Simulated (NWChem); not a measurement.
|  | SMILES | formula | geometry optimised at |
|---|---|---|---|
| A | [F][Ge][SiH3] | GeSiH3F, singlet | PBE0/def2-SVP |
| B | C#CB1C=NC1 | C4H4BN | PBE0/def2-SVP |
| C | FC=C=CCCl | C4H4ClF | PBE0/def2-SVP |
| D | [CH3][AlH2] | CH5Al | PBE0/def2-SVP |

Question: Rank by dipole moment, lowest first, as NWChem gives it at PBE/pcseg-2. Flexible species stand in one conformer each, which need not be the lowest.

Answer: C (0.31 D), D (0.75 D), B (1.20 D), A (1.71 D)
